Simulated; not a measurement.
Consider the substitution at a C–O bond: `CC[O][SbH][SiH3]` + `C=CS` → `C=CSCC` + `[OH][SbH][SiH3]`.

Computed with an electronic-structure code on PBE0-D4/def2-TZVP structures; ΔE is electronic, products minus reactants. CCSD(T)/CBS adds triple-zeta CCSD(T) − MP2 to the extrapolated MP2 energy (def2 sets, frozen cores). This one scheme is used for every species. Functionals use def2-TZVPP. B3LYP here is the variant with VWN-RPA as its local correlation; programs differ in this. Elements past krypton have def2 core potentials. For Sb outer-core shells are correlated without core-valence functions, which leaves a few kJ/mol of doubt a bond. One conformer a species, not always the lowest.

`CC[O][SbH][SiH3]`:

Cartesian coordinates in Å:
```
C 2.192 -1.301 -0.136
C 0.789 -1.206 -0.684
O 0.227 0.023 -0.278
Sb -1.528 0.514 -1.054
Si -1.906 2.228 0.837
H 2.651 -2.251 -0.420
H 2.809 -0.487 -0.522
H 2.179 -1.234 0.954
H 0.810 -1.290 -1.782
H 0.183 -2.046 -0.310
H -2.442 -0.656 -0.176
H -3.327 2.669 0.801
H -1.035 3.411 0.610
H -1.601 1.627 2.159
```

`C=CS`:

Z-matrix (Å, degrees):
```
C
C 1 1.327
H 1 1.082 2 120.2
H 1 1.084 2 122.3 3 -180.0
S 2 1.751 1 123.6 3 179.8
H 2 1.084 1 120.9 3 -0.0
H 5 1.340 2 96.7 1 179.1
```

`C=CSCC`:

Cartesian coordinates in Å:
```
C -1.124 1.544 0.362
C -1.582 0.368 0.781
S -1.084 -1.238 0.347
C 0.299 -0.956 -0.773
C 1.594 -0.582 -0.077
H -1.574 2.458 0.731
H -0.311 1.647 -0.344
H -2.399 0.329 1.496
H -0.005 -0.205 -1.507
H 0.405 -1.899 -1.313
H 1.917 -1.382 0.591
H 2.385 -0.410 -0.812
H 1.479 0.325 0.518
```

`[OH][SbH][SiH3]`:

Cartesian coordinates in Å:
```
O 2.025 0.320 0.275
Sb 0.314 1.004 1.011
Si -1.071 -0.723 -0.314
H 2.717 0.408 0.935
H 0.066 2.163 -0.231
H -0.562 -0.851 -1.703
H -2.491 -0.278 -0.339
H -0.997 -2.043 0.366
```

(1) Is it downhill or uphill in electronic energy at CCSD(T)/CBS, and by how much? (Estimate.)

(2) What do these levels give: PBE0-D4, B2PLYP, PBE, B3LYP, HF/def2-QZVPP, SCS-MP2/def2-QZVPP? (Estimate.)

Largest T1 diagnostic among the species: 0.014.

Results:

(1) Computed: Downhill: ΔE = -11.1 kcal/mol.

(2) The program gave: PBE0-D4 -11.2, B2PLYP -9.9, PBE -10.7, B3LYP -8.8, HF/def2-QZVPP -6.8, SCS-MP2/def2-QZVPP -11.0 kcal/mol.

The D4 term adds −1.0 kcal/mol with B3LYP and −0.5 kcal/mol with PBE0; it sums over pairs of atoms, weighted by their polarisabilities, and B3LYP, whose exchange is more repulsive, gets the larger term. In def2-TZVPP, CCSD(T) changes the Hartree–Fock value by −3.3 kcal/mol (the triples alone add −0.6 kcal/mol) and MP2 changes it by −5.2 kcal/mol.

Wall-clock times of runs on species here (7 to 14 atoms): PBE0-D4/def2-TZVPP single point (4 runs), 0.75 to 6.5 s each on 2 to 4 threads, plus one NVIDIA H100 GPU for 2 of the runs; CCSD(T)/def2-TZVPP single point (4 runs), 6 to 97 s each on 2 to 4 threads, plus one NVIDIA H100 GPU for 2 of the runs; MP2/def2-QZVPP single point (3 runs), 4.8 to 22 s each on 2 threads, plus one NVIDIA H100 GPU for 2 of the runs; PBE0-D4/def2-TZVP relaxation (4 runs), 4.5 to 33 s each on 2 to 4 threads, plus one NVIDIA H100 GPU for 2 of the runs; PBE0-D4/def2-TZVP vibrational analysis (2 runs), 20 s to 2.1 min each on 2 to 4 threads; CCSD(T)/def2-QZVPP single point, 5.6 min on 4 threads. They ran on various AMD EPYC, Arm Neoverse and Intel Xeon processors. The hosts and some GPUs were shared with other jobs. The program was a development build.
